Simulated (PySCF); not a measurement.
# A ladder of Hamiltonians for Cf⁸⁶⁺ (californium, charge +86)

Occupied: 1s1/2, 2s1/2, 2p1/2, 2p3/2, 3s1/2. Hartree-Fock calculated with PySCF 2.14 in an even-tempered Gaussian basis (19 s from 17 bohr⁻², ratio 2.3; 17 p from 20 bohr⁻², ratio 2.3), Gaussian nucleus throughout. NR is non-relativistic, sf-X2C the spin-free one-electron X2C Hamiltonian, X2C adds the bare one-electron spin-orbit term, X2C-SNSO screens it by Boettger's factors, DC is four-component Dirac-Coulomb, and the Gaunt term is added at first order (total energies over the DC spinors, levels after relaxing the spinors in that mean field). QED terms are absent. Levels marked empty are virtual spinors of this ion; the basis has s and p functions only, so 3d, which can lie below the n = 4 levels, is absent.

| level (eV) | NR | sf-X2C | X2C | X2C-SNSO |
| --- | --- | --- | --- | --- |
| 1s1/2 | -123871.9 | -144913.1 | -144820.6 | -144825.0 |
| 2s1/2 | -28536.9 | -34788.0 | -34764.6 | -34765.7 |
| 2p1/2 | -28000.2 | -29919.3 | -34086.4 | -33968.2 |
| 2p3/2 | -28000.2 | -29919.3 | -28544.4 | -28570.0 |
| 3s1/2 | -12117.3 | -14109.7 | -14105.4 | -14105.6 |
| 3p1/2 (empty) | -11798.5 | -12583.5 | -13709.7 | -13678.6 |
| 3p3/2 (empty) | -11798.5 | -12583.5 | -12198.9 | -12206.1 |
| 4s1/2 (empty) | -6601.5 | -7440.8 | -7439.1 | -7439.2 |

Q: Where do the four-component calculations put these levels?

A: 1s1/2: DC -145077.3, DC+Gaunt -144453.4; 2s1/2: DC -34810.0, DC+Gaunt -34733.3; 2p1/2: DC -34013.0, DC+Gaunt -33882.7; 2p3/2: DC -28595.3, DC+Gaunt -28519.7; 3s1/2: DC -14116.5, DC+Gaunt -14095.6; 3p1/2 (empty): DC -13690.6, DC+Gaunt -13657.2; 3p3/2 (empty): DC -12211.8, DC+Gaunt -12192.0; 4s1/2 (empty): DC -7443.3, DC+Gaunt -7435.4 (eV).

```json
{"Hamiltonian": "NR", "E (hartree)": "-19259.0253", "E − E(DC) (hartree)": "2892.9457", "CPU seconds": "0.6"}
{"Hamiltonian": "sf-X2C", "E (hartree)": "-22031.4503", "E − E(DC) (hartree)": "120.5208", "CPU seconds": "0.5"}
{"Hamiltonian": "X2C", "E (hartree)": "-22138.9669", "E − E(DC) (hartree)": "13.0041", "CPU seconds": "0.52"}
{"Hamiltonian": "X2C-SNSO", "E (hartree)": "-22133.8788", "E − E(DC) (hartree)": "18.0922", "CPU seconds": "0.53"}
{"Hamiltonian": "DC", "E (hartree)": "-22151.9710", "E − E(DC) (hartree)": "0.0000", "CPU seconds": "31"}
{"Hamiltonian": "DC+Gaunt", "E (hartree)": "-22113.4546", "E − E(DC) (hartree)": "38.5164", "CPU seconds": "54"}
```

Weight of the small component: 1s1/2 0.148, 2s1/2 0.0361, 2p1/2 0.0361, 2p3/2 0.0300, 3s1/2 0.0142, 3p1/2 0.0141, 3p3/2 0.0125, 4s1/2 0.00737.

Koopmans' value for the highest occupied level at DC+Gaunt: 14095.6 eV, against an ionisation energy of 14080 ± 240 eV (theoretical estimate listed by NIST; NIST Atomic Spectra Database, ionization energies); the former lacks relaxation, correlation, QED and recoil.

The whole ladder took 93 s of wall time on 1 thread of Intel(R) Xeon(R) Platinum 8375C CPU @ 2.90GHz (shared host), launched as `OMP_NUM_THREADS=1 python relrun2.py TASK.json OUT` (a driver that calls PySCF for each Hamiltonian).
